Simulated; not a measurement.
A set of 12 reactions (ligand exchange), with CCSD(T)/CBS values in kJ/mol:

```tsv
reaction	ΔE
`[SiH3]Cl` + `F[SiH2]P` → `F[SiH2]P[SiH3]` + HCl	63.9
`O[SiH](O)[CH2][GeH3]` + `O[SiH](O)F` → `O[SiH](O)O[SiH](O)F` + `[CH3][GeH3]`	-125.8
`OB[SiH3]` + `[SiH3]S` → `[SiH3]BS[SiH3]` + H₂O	33.2
`O=CO[SiH2][SiH3]` + `CC(=O)O` → `CC(=O)O[SiH3]` + `O=CO[SiH3]`	-81.5
`C/C([SiH3])=N\[SiH3]` + `CSCS` → `CSCS[SiH3]` + `CC(=N)[SiH3]`	-34.7
`FC1([SiH3])C[SiH2]1` + NH₃ → `N[SiH3]` + `FC1C[SiH2]1`	-41.0
`C[SiH2][SiH](F)Cl` + `BN` → `BN[SiH2]C` + `F[SiH2]Cl`	-49.0
`C/[C]([GeH3])=C\F` + `CO[SiH2]S` → `CO[SiH2][S][GeH3]` + `C/C=C\F`	-60.6
`BCO[SiH2][AlH2]` + `OC[SiH](F)F` → `BOC[SiH](F)F` + `CO[SiH2][AlH2]`	-156.4
`C#[C][Ge]([F])([F])[Cl]` + HCl → `[F][Ge]([F])([Cl])[Cl]` + `C#C`	-45.7
`F[B](F)[SnH3]` + CH₃SH → `CSB(F)F` + `[SnH4]`	-73.5
`[SiH3][Ga]([Cl])[Cl]` + `BCO` → `BCO[SiH3]` + `[Cl][GaH][Cl]`	-54.4
```

Program: an electronic-structure code. Geometries: PBE0-D4/def2-TZVP. ΔE: electronic, gas phase. CBS: MP2 limit from def2 TZ/QZ plus the TZ coupled-cluster correction, frozen cores. This one scheme is used for every species. Double bonds are as drawn, so ΔE can hold a change between cis and trans. Functionals use def2-TZVPP. B3LYP here is the variant with VWN-RPA as its local correlation; programs differ in this. Elements past krypton have def2 core potentials. For Ga, Ge, Sn outer-core shells are correlated without core-valence functions, which leaves a few kJ/mol of doubt a bond. Scalar relativity is left out up to krypton. One conformer a species, not always the lowest. Close contacts that the SMILES don't draw, and that count in the energies: O···B 1.68 Å in `BCO`.

**Question.** Give the mean, mean absolute and largest difference (level minus CCSD(T)/CBS, kJ/mol) for: PBE-D4, B3LYP-D4, B2PLYP, PBE, PBE0, B3LYP, HF/def2-TZVPP, CCSD/def2-TZVPP, CCSD(T)/def2-TZVPP, HF/def2-QZVPP, MP2/def2-QZVPP, SCS-MP2/def2-QZVPP, HF/CBS(def2), MP2/CBS(def2). (Estimate.)

**Answer.** Computed: 
```csv
level,mean,mean absolute,largest
PBE-D4,6.6,10.9,27.7
B3LYP-D4,-0.1,4.8,8.5
B2PLYP,-1.0,5.6,12.0
PBE,7.2,9.5,27.1
PBE0,3.8,7.2,18.8
B3LYP,0.7,7.0,18.2
HF/def2-TZVPP,-8.7,19.9,-54.1
CCSD/def2-TZVPP,-0.5,4.2,9.5
CCSD(T)/def2-TZVPP,0.3,2.3,5.1
HF/def2-QZVPP,-9.4,20.9,-57.5
MP2/def2-QZVPP,-2.5,3.1,-9.0
SCS-MP2/def2-QZVPP,-3.0,5.7,-12.8
HF/CBS(def2),-9.5,21.1,-58.0
MP2/CBS(def2),-2.4,3.0,-7.9
```

The largest T1 diagnostic in the set is 0.016, for `O=CO[SiH2][SiH3]` (customary mark 0.02).

CCSD(T)/CBS is a level of theory with its own doubt, and the functionals carry their triple-zeta basis error, so these figures describe this set and don't rank the functionals.

Wall-clock times of runs on species here (2 to 14 atoms): PBE-D4/def2-TZVPP single point (47 runs), 0.25 to 9.5 s each on 2 to 4 threads, plus one NVIDIA H100 GPU for 3 of the runs; B3LYP-D4/def2-TZVPP single point (47 runs), 0.25 to 13 s each on 2 to 4 threads, plus one NVIDIA H100 GPU for 3 of the runs; PBE0-D4/def2-TZVP relaxation (47 runs), 0.65 s to 2.1 min each on 2 to 4 threads, plus one NVIDIA H100 GPU for 6 of the runs; PBE0-D4/def2-TZVP vibrational analysis (37 runs), 0.8 s to 3.8 min each on 2 to 4 threads, plus one NVIDIA H100 GPU for 3 of the runs. They ran on various AMD EPYC, Arm Neoverse and Intel Xeon processors (where recorded). Some hosts and some GPUs were shared, so the times are rough. The program was a development build.
